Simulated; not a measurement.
The gradient vanishes at this geometry of C2H6AlN (point group Cs).

```xyz
10

C     -0.5591    -0.4954     0.1560
C      0.1278     0.6437    -0.1495
Al     2.0333     0.6074    -0.3104
N     -1.9083    -0.6308     0.3041
H     -0.0217    -1.4389     0.3116
H     -0.4724     1.5536    -0.2917
H      2.8837     1.9162    -0.6637
H      2.7673    -0.7996    -0.0758
H     -2.3273    -1.5214     0.5321
H     -2.5232     0.1654     0.1873
```
Charge 0, spin multiplicity 1.

Problem. Is this stationary point a minimum or a saddle point for PBE/def2-TZVP, restricted? Give the evidence from the Hessian.

Solution. First-order saddle, 185i cm⁻¹. Vibrational wavenumbers (cm⁻¹): 185i, 144, 150, 265, 402, 496, 527, 577, 726, 768, 781, 969, 1004, 1163, 1255, 1315, 1564, 1610, 1838, 1857, 3026, 3055, 3519, 3643. The lowest imaginary mode moves mainly H9, H10. Stepping along it and relaxing lowers the energy by 0.04 kcal/mol: the bonds are kept (that point against this one: another conformation or arrangement), and the point group is then C1 (minimum). Another start of this set ends 15.3 kcal/mol lower than the final point ([CH2][CH][NH][AlH2]; Cs). The multiplicity was held at 1; other spin states were not compared, and one may lie lower.
